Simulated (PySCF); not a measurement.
Someone meant to run PySCF with CASSCF(10,9)/6-31G on H$_{4}$N$_{2}$Zn, singlet, at a GFN2-xTB geometry (such geometries of metal compounds can be far from the true shape).

Input for PySCF:
```python
from pyscf import gto, scf, mcscf
import numpy

mol = gto.M(
    atom='''
Zn    0.006582    0.146942    0.063914
N     1.151653    0.235476   -1.365862
H     1.938844   -0.397383   -1.318310
H     1.519156    1.119459   -1.685020
N    -1.188519   -0.770571    1.111702
H    -2.137879   -0.829503    0.769422
H    -1.259519   -0.555170    2.095613
''',
    basis='6-31g',
    charge=0,
    spin=0,
    verbose=3,
)

mf = scf.RHF(mol)
mf.kernel()
mc = mcscf.CASSCF(mf, 10, 9)
mc.fix_spin_(ss=0.0)
mc.kernel()
occ = numpy.linalg.eigvalsh(mc.fcisolver.make_rdm1(mc.ci, mc.ncas, mc.nelecas))[::-1]
ss = mc.fcisolver.spin_square(mc.ci, mc.ncas, mc.nelecas)[0]
print('natural occupations', occ.round(4), ' <S^2>', round(ss, 4))
```

The log (banner, timings and long lists left out):

```
converged SCF energy = -1888.67694773574
Traceback (most recent call last):
  File "input.py", line 24, in <module>
  File "site-packages/pyscf/mcscf/mc1step.py", line 870, in kernel
  File "site-packages/pyscf/mcscf/casci.py", line 875, in check_sanity
  File "site-packages/pyscf/mcscf/casci.py", line 825, in ncore
AssertionError
```

Problem. Find the mistake and give the fix.

Solution. The numbers of orbitals and electrons are swapped; PySCF takes orbitals first. The run stops with an error: `AssertionError`. Mend: CASSCF(mf, 9, 10).
```diff
 mf.kernel()
-mc = mcscf.CASSCF(mf, 10, 9)
+mc = mcscf.CASSCF(mf, 9, 10)
 mc.fix_spin_(ss=0.0)
```
The mended run converges to -1888.76288 Eh.
